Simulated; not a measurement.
C$_{3}$H$_{3}$N$_{2}$, charge -1, singlet, at a GFN2-xTB geometry (a state made from the parent by changing its charge) (a gas-phase anion, which may not be bound at this level); R2SCAN/3-21G run with an electronic-structure code.

The program was given this input:
Input:
```yaml
crystal:
  periodic: [false, false, false]
  atoms:
    - {symbol: C, position_ang: [-0.98064296, -0.44169372, 0.33910862]}
    - {symbol: C, position_ang: [-0.78671266, 0.71385808, -0.37846853]}
    - {symbol: N, position_ang: [0.54588291, 0.89431659, -0.58365786]}
    - {symbol: C, position_ang: [1.07915436, -0.16618464, 0.02403332]}
    - {symbol: N, position_ang: [0.22576324, -1.01314642, 0.60084281]}
    - {symbol: H, position_ang: [-1.90558721, -0.89219903, 0.67960034]}
    - {symbol: H, position_ang: [-1.51764997, 1.41936128, -0.75583757]}
    - {symbol: H, position_ang: [2.15092169, -0.33123172, 0.04790212]}
basis:
  gaussian:
    orbitals: 3-21G.json
hamiltonian:
  xc: r2scan
total_charge: -1
```
The basis file holds 3-21G in the JSON format of the Basis Set Exchange.

It wrote (shortened):

```
Functional definition: r2SCAN
712 factors; integrals over basis functions are off by at most 9.1e-4 eV
mean field evaluation 1: about -6100.8048 eV, gradient 2.1e1 eV
mean field evaluation 2: about -6100.5823 eV, gradient 2.4e1 eV
mean field evaluation 4: about -6101.7783 eV, gradient 1.2e0 eV
mean field evaluation 8: about -6101.7681 eV, gradient 5.5e-2 eV
mean field -6101.76813910 eV, -224.2358431849 hartree, gradient 3.6e-5 eV, S^2 0.000000; 0 other end points of the search recorded, 0 dependent functions left out
reference -6101.76814336 eV, -224.2358433416 hartree; 18, 18 occupied and 33, 33 virtual orbitals, 712 factors
Total energy: -6101.76814336 eV, -224.2358433416 hartree
```
